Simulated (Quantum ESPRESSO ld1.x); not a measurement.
Results of a calculation; reference values are marked as such.
All-electron atom: Lr II in [Rn] 5f14 7s2. Code: ld1.x of Quantum ESPRESSO 7.5. Model: scalar-relativistic Kohn-Sham, PBE, spin-unpolarised, spherical densities, point nucleus.

Unscreened Slater integrals over Kohn-Sham orbitals (hartree).

\begin{tabular}{lr}
integral & value \\ \hline
F0(7s,7s) & 0.28406 \\
F0(7s,5f) & 0.36111 \\
G3(7s,5f) & 0.017735 \\
F0(7s,6p) & 0.34742 \\
G1(7s,6p) & 0.038791 \\
F0(7s,6s) & 0.35641 \\
G0(7s,6s) & 0.013338 \\
F0(7s,5d) & 0.36868 \\
G2(7s,5d) & 0.011440 \\
F0(5f,5f) & 0.92288 \\
F2(5f,5f) & 0.45627 \\
F4(5f,5f) & 0.29807 \\
F6(5f,5f) & 0.21904 \\
F0(5f,6p) & 0.69178 \\
F2(5f,6p) & 0.29076 \\
G2(5f,6p) & 0.17707 \\
G4(5f,6p) & 0.13190 \\
F0(5f,6s) & 0.82282 \\
G3(5f,6s) & 0.24526 \\
F0(5f,5d) & 1.0620 \\
F2(5f,5d) & 0.51384 \\
F4(5f,5d) & 0.33516 \\
G1(5f,5d) & 0.62219 \\
G3(5f,5d) & 0.38611 \\
G5(5f,5d) & 0.27632 \\
F0(6p,6p) & 0.59983 \\
F2(6p,6p) & 0.32695 \\
F0(6p,6s) & 0.66495 \\
G1(6p,6s) & 0.39573 \\
F0(6p,5d) & 0.73780 \\
F2(6p,5d) & 0.23584 \\
G1(6p,5d) & 0.064438 \\
G3(6p,5d) & 0.062113 \\
F0(6s,6s) & 0.76856 \\
F0(6s,5d) & 0.90549 \\
G2(6s,5d) & 0.15712 \\
F0(5d,5d) & 1.2794 \\
F2(5d,5d) & 0.67533 \\
F4(5d,5d) & 0.46129 \\
\end{tabular}

Timing: the calculation behind this took 1.3 s of wall time on one thread (processor not recorded).
